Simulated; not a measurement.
`C#C[SiH2]C[SiH3]`, charge 0, multiplicity 1.

Task: Give a relaxed structure at PBE0-D4/def2-TZVP. (Best estimate.)

Result: the program gave:
```xyz
13

C    -2.5077   -0.7622   -2.3644
C    -1.7058   -0.8305   -1.4656
Si   -0.4820   -0.9026   -0.1101
C     0.3811    0.7407    0.0810
Si    1.6685    0.7905    1.4406
H    -3.2176   -0.7066   -3.1578
H    -1.1956   -1.2629    1.1417
H     0.4999   -1.9709   -0.4271
H     0.8591    0.9949   -0.8709
H    -0.3738    1.5094    0.2772
H     2.3038    2.1329    1.5189
H     1.0413    0.4871    2.7547
H     2.7289   -0.2199    1.1820
```
Point group Cs.
This is one stationary point; other conformers may exist.

Wall-clock time of a run on this molecule (13 atoms): PBE0-D4/def2-TZVP relaxation, 21 s. It ran on 4 threads of Arm Neoverse V1. The host was shared, and the program was a development build.
